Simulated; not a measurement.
The francium ion Fr68+, configuration [Ar] 3d1. All-electron calculation, Dirac Kohn-Sham, BLYP, spin-unpolarised, spherical densities, finite nucleus; open shells fill j = l - 1/2 first; Fermi nuclear charge, rms radius 5.6951 fm. Program: a radial shooting solver on a logarithmic mesh with Libxc functionals.

Normalised radial functions P(r) = r R(r) (large component), r in bohr:

r           3s1/2    3p1/2   3d3/2
0.001106   0.5443   0.0874  0.0003
0.001523   0.6668   0.1199  0.0006
0.002114   0.8054   0.1679  0.0012
0.002911   0.9425   0.2360  0.0026
0.004009   1.0602   0.3351  0.0055
0.005566   1.1225   0.4824  0.0119
0.007665   1.0703   0.6852  0.0257
0.01056    0.8364   0.9556  0.0553
0.01465    0.3436   1.2903  0.1198
0.02018   -0.3832   1.6098  0.2478
0.02801   -1.2185   1.7732  0.4987
0.03858   -1.7317   1.5231  0.9222
0.05312   -1.4163   0.6263  1.5499
0.07375    0.0334  -0.9198  2.2970
0.1016     1.9302  -2.4058  2.7982
0.1399     2.9188  -2.8857  2.6483
0.1942     2.2270  -2.0123  1.7443
0.2674     0.8953  -0.7832  0.7149
0.3712     0.1565  -0.1371  0.1444
0.5111     0.0103  -0.0093  0.0124

3s1/2: eigenvalue -9291.3 eV, 2 radial nodes at r = 0.0172, 0.0733 bohr, <r> = 0.151 bohr, 90 % of the charge inside 0.221 bohr. 3p1/2: eigenvalue -9046.5 eV, 1 radial node at r = 0.0614 bohr, <r> = 0.141 bohr, 90 % of the charge inside 0.212 bohr. 3d3/2: eigenvalue -7943.6 eV, 0 radial nodes, <r> = 0.133 bohr, 90 % of the charge inside 0.203 bohr.

The run behind this took 0.09 s of wall time on one thread (processor not recorded).
